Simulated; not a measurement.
A set of 12 reactions (group exchange), with CCSD(T)/CBS values in kJ/mol:

```
                                                            reaction      ΔE
                   `C[Si](C)(S)Cl` + `C#C` → `C#C[Si](C)(C)Cl` + H₂S    23.0
     `[CH3][SnH2][SiH2]O` + `NBF` → `[CH3][SnH2][B](N)F` + `O[SiH3]`    29.1
   `NC[SiH2][AlH2]` + `OCOC[SiH3]` → `[AlH2][SiH2]C[SiH3]` + `NCOCO`   -69.9
                     `[AlH2][SeH]` + `OCO` → `OC(O)[SeH]` + `[AlH3]`   188.2
                `[Li][c]1ccccc1` + `[AgH]` → `[Li][Ag]` + `c1ccccc1`  -199.3
         `Cl[SiH2]CI` + `[CH3][AlH2]` → `[AlH2][CH2]CI` + `[SiH3]Cl`    48.7
           `O[CH2][SnH3]` + `OCN[SiH2]S` → `S[SiH2][SnH3]` + `OCNCO`    24.1
                            `COC` + `CC1=CB1` → `CC1=C(C)B1` + CH₃OH   -58.8
                         `BNC(=C)C` + `O=CO` → `C=C(C)C(=O)O` + `BN`   -33.3
`[CH3][GeH]([OH])[BH]O` + `N=CCl` → `N=CBO` + `[CH3][GeH]([OH])[Cl]`  -170.4
                      `[SiH]S` + `CCCCC(C)CC` → `CC[Si]S` + `CCCCCC`   -16.0
         `O=CN1CO[SiH2]1` + `c1ccoc1` → `O=Cc1ccco1` + `C1N[SiH2]O1`    40.3
```

Gas-phase electronic energies from the program, PBE0-D4/def2-TZVP geometries. CBS: MP2 limit from def2 TZ/QZ plus the TZ coupled-cluster correction, frozen cores. This one scheme is used for every species. DFT in def2-TZVPP. B3LYP here is the variant with VWN-RPA as its local correlation; programs differ in this. def2 core potentials past Kr. For Ag, Ge, I, Li, Se, Sn outer-core shells are correlated without core-valence functions, which leaves a few kJ/mol of doubt a bond. Scalar relativity is left out up to krypton. Each species was taken in one conformer, which may not be the lowest.

Task: Give the mean, mean absolute and largest difference (level minus CCSD(T)/CBS, kJ/mol) for: r2SCAN-D4, PBE0-D4, B3LYP-D4, ωB97X-V, B2PLYP, PBE, r2SCAN, PBE0, CCSD(T)/def2-TZVPP, HF/def2-QZVPP, SCS-MP2/def2-QZVPP, HF/CBS(def2), MP2/CBS(def2), CCSD/CBS(def2). (Best estimate.)

Result: Computed: 
| level | mean | mean absolute | largest |
| --- | --- | --- | --- |
| r2SCAN-D4 | -0.4 | 3.7 | -7.0 |
| PBE0-D4 | -0.3 | 4.7 | -12.1 |
| B3LYP-D4 | 0.4 | 3.7 | -9.0 |
| ωB97X-V | 1.9 | 4.0 | 22.4 |
| B2PLYP | 0.1 | 2.5 | 7.2 |
| PBE | -0.2 | 6.2 | 19.5 |
| r2SCAN | -0.5 | 3.7 | 6.3 |
| PBE0 | -0.5 | 4.0 | -13.4 |
| CCSD(T)/def2-TZVPP | 0.4 | 2.7 | 12.0 |
| HF/def2-QZVPP | 0.5 | 7.6 | -22.0 |
| SCS-MP2/def2-QZVPP | 0.3 | 2.5 | 7.0 |
| HF/CBS(def2) | 0.6 | 7.5 | -22.1 |
| MP2/CBS(def2) | -0.3 | 2.5 | -5.6 |
| CCSD/CBS(def2) | 0.3 | 1.2 | 3.7 |

The largest T1 diagnostic in the set is 0.028, for `[Li][Ag]` (customary mark 0.02).

CCSD(T)/CBS is a level of theory with its own doubt, and the functionals carry their triple-zeta basis error, so these figures describe this set and don't rank the functionals.

Wall times of runs on species here (2 to 26 atoms): PBE0-D4/def2-TZVPP single point (48 runs), 0.25 to 8.5 s each on 2 to 6 threads, plus one NVIDIA H100 GPU for 3 of the runs; wB97X-V/def2-TZVPP single point (48 runs), 0.45 to 21 s each on 2 to 6 threads, plus one NVIDIA H100 GPU for 3 of the runs; CCSD(T)/def2-QZVPP single point (14 runs), 3.1 s to 8 min each on 2 threads, plus one NVIDIA H100 GPU for 2 of the runs; CCSD(T)/def2-TZVPP single point (48 runs), 0.3 s to 14 min each on 2 to 6 threads, plus one NVIDIA H100 GPU for 4 of the runs. They ran on various AMD EPYC, Arm Neoverse and Intel Xeon processors (where recorded). Some hosts and some GPUs were shared with other jobs. The program was a development build.
